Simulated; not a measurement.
Task: Coulomb parameter of the 5f shell of neutral neptunium in the model configuration [Rn] 5f3 6d1 7s2 7p1, as a second difference U = [E(n + 0.5) + E(n - 0.5) - 2 E(n)] / (0.5)^2 with all orbitals relaxed. "Bare": the charge of the atom changes with n. "Screened": the 7p shell takes up the change at fixed total charge, which measures U(5f,5f) + U(7p,7p) - 2 U(5f,7p). Calculated with a radial shooting solver on a logarithmic mesh with Libxc functionals: scalar-relativistic Kohn-Sham, r2SCAN, spin-unpolarised, spherical densities, finite nucleus; meta-GGA in the generalised Kohn-Sham scheme; Fermi nuclear charge, rms radius 5.7436 fm. Estimate both.

Result: U(bare) = 10.674 eV, U(screened by 7p) = 5.258 eV, against the Slater integral F0(5f,5f) = 18.846 eV with frozen orbitals. The step up makes a negative ion, whose loosely bound charge lowers the bare value.

Cost: 5 timed runs behind this took 0.17 to 0.19 s of wall time each (median 0.19 s), on one thread (processor not recorded).
